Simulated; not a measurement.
Results of a calculation; reference values are marked as such.
Task: Ionisation of neutral neptunium, [Rn] 5f4 6d1 7s2, to [Rn] 5f4 6d1 7s1 as the strength of local exchange is varied. Level of theory: scalar-relativistic Kohn-Sham, Slater X-alpha exchange (alpha = 2/3 is LDA exchange), no correlation, spin-polarised, spherical densities, point nucleus; open shells are filled with parallel spins first (spin-orbit coupling, left out, can overturn this in heavy ions) (a radial shooting solver on a logarithmic mesh with Libxc functionals).

| alpha | E(Np) (hartree) | exchange (hartree) | IE (eV) | -e of the level emptied (eV) | <r> of it (bohr) |
|---|---|---|---|---|---|
| 0.667 | -28743.5040 | -457.4043 | 5.156 | 3.074 (7s) | 4.246 |
| 0.775 | -28818.2755 | -532.8878 | 5.573 | 3.508 (7s) | 4.146 |
| 0.901 | -28905.7614 | -621.4466 | 6.098 | 4.064 (7s) | 4.028 |
| 0.967 | -28951.6955 | -668.0468 | 6.388 | 4.375 (7s) | 3.966 |
| 1.019 | -28987.9383 | -704.8648 | 6.624 | 4.629 (7s) | 3.919 |
| 1.027 | -28993.5183 | -710.5371 | 6.661 | 4.669 (7s) | 3.912 |
| ? | -28866.8453 | -582.0214 | 5.860 | 3.811 (7s) | 4.080 |

Which alpha was used in the last row?

Result: alpha = 0.845. NIST Atomic Spectra Database: 6.266 eV (measured). The Delta-SCF value meets it near alpha = 0.94. Open shells are spherical and high-spin; term and fine-structure splittings are not resolved. Spin-orbit splitting is averaged out at the scalar-relativistic level.

Cost: 14 timed runs behind this needed 0.27 to 0.3 s of wall time each (median 0.28 s), on one thread (processor not recorded).
